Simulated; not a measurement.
Values are calculated unless marked as measured or tabulated.
Exchange energies: the exact (Fock) value of the Kohn-Sham orbitals and density-functional approximations, in hartree. Species: Fr [Rn] 7s1; K [Ar] 4s1. Level of theory: non-relativistic Kohn-Sham, LDA (Slater exchange, Perdew-Wang correlation), spin-polarised, spherical densities, point nucleus (a radial shooting solver on a logarithmic mesh with Libxc functionals). Every spin shell is full or empty, so the densities are truly spherical. Functionals are evaluated on that one density, not self-consistently.

| functional | Fr | K |
|---|---|---|
| exact | -394.238 | -32.5944 |
| LDA | -379.66 | -30.162 |
| B88 | -394.34 | -32.597 |
| revPBE | -393.07 | -32.543 |
| RPBE | -393.19 | -32.585 |
| PW86 | -392.45 | -32.738 |
| SOGGA | -387.22 | -31.507 |
| G96 | -395.94 | -32.632 |
| APBE | -395.00 | -32.782 |
| TPSS | -392.33 | -32.652 |
| MVS | -394.35 | -32.534 |

Timing: of two timed runs behind this, the shorter needed 0.22 s of wall time and the longer 0.44 s, on one thread (processor not recorded).
